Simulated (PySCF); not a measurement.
tert-butylbenzene, C10H14.
Numbering: `[CH3:1][C:2]([CH3:3])([CH3:4])[c:5]1[cH:6][cH:7][cH:8][cH:9][cH:10]1` (hydrogens: H11, H12, H13 on C1; H14, H15, H16 on C3; H17, H18, H19 on C4; H20 on C6; H21 on C7; H22 on C8; H23 on C9; H24 on C10)

Computed with PySCF at PBE0/pcSseg-1, non-relativistic, on one gas-phase PBE0-D3(BJ)/def2-SVP geometry that isn't relaxed in the solvent. The solvent is an IEF-PCM continuum (van der Waals radii × 1.2). Specific hydrogen bonds and non-electrostatic terms are outside this model.

```
run  E − E(gas) (kJ/mol)  HOMO (eV)  HOMO–LUMO gap (eV)  dipole (D)
gas                 0.00      -6.98                6.82        0.43
  P                -9.53      -7.02                6.82        0.60
  Q               -11.69      -7.04                6.82        0.63
```

Q: The runs were made in chloroform and dichloromethane. Which run belongs to which solvent?

A: P = chloroform, Q = dichloromethane. The dielectric constants are 4.711 (chloroform), 8.93 (dichloromethane), and the energy falls further as ε rises. In this model the ground state sees the solvent through ε alone.

Q: How constant is the ratio of the lowering to (ε − 1)/(2ε + 1)?

A: 
```tsv
solvent	(ε − 1)/(2ε + 1)	E − E(gas) (kJ/mol)	ratio (kJ/mol)	polarisation term (kJ/mol)
chloroform	0.356	-9.53	-26.8	-10.27
dichloromethane	0.420	-11.69	-27.8	-12.83
```

The ratio changes by +3.9 % in size from chloroform to dichloromethane. The polarisation term is half the interaction of the solute with the induced surface charges.

Conformer computed: `[CH3:1][C:2]([CH3:3])([CH3:4])[c:5]1[cH:6][cH:7][cH:8][cH:9][cH:10]1`: C1–C2–C5–C6 -120°.

Cost: 3 timed runs behind this (PBE0/pcSseg-1 NMR shielding; inputs of 24 atoms) took 52 to 77 s of wall time each, on one thread (processor not recorded).
